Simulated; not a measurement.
The numbers below are computed, except where a source is named.
All-electron atom: the radium ion Ra4+ in [Hg] 6p4 (the NIST ground configuration). Level of theory: non-relativistic Kohn-Sham, r2SCAN, spin-polarised, spherical densities, point nucleus; open shells are filled with parallel spins first (spin-orbit coupling, left out, can overturn this in heavy ions); meta-GGA in the generalised Kohn-Sham scheme; relativity is left out, which matters for an element this heavy (a radial shooting solver on a logarithmic mesh with Libxc functionals).

Radial electron density D(r) = 4 pi r^2 rho(r):

r (bohr),D(r) (e/bohr),spin D(r)
0.0006591,2.387,-0.00000172
0.0008861,4.146,-0.00000274
0.001191,7.103,-0.00000387
0.001602,11.94,-0.00000388
0.002154,19.60,0.00000188
0.002895,31.09,0.0000287
0.003893,47.19,0.000122
0.005234,67.51,0.000409
0.007037,89.33,0.00121
0.009461,107.0,0.00327
0.01272,114.0,0.00801
0.0171,109.6,0.0174
0.02299,105.5,0.0318
0.03067,119.0,0.0449
0.04123,149.1,0.0417
0.05543,161.9,0.0129
0.07452,143.5,-0.00100
0.1002,140.4,0.0548
0.1347,155.9,0.0831
0.1811,124.1,0.000696
0.2435,97.83,0.0819
0.3274,112.9,0.158
0.4402,76.70,-0.00616
0.5918,36.68,0.295
0.7956,31.59,0.283
1.061,19.41,-0.0272
1.427,8.424,0.899
1.918,5.005,1.49
2.579,1.902,0.697
3.467,0.2585,0.0997
4.662,0.009509,0.00354

D(r) has 4 maxima, at r = 0.0128, 0.0528, 0.134, 0.325 bohr, and minima at 0.0221, 0.0889, 0.236 bohr, inside which lie 1.92, 11.47, 30.69 electrons.

Run time: the calculation behind this took 0.2 s (wall time) on one thread (processor not recorded).
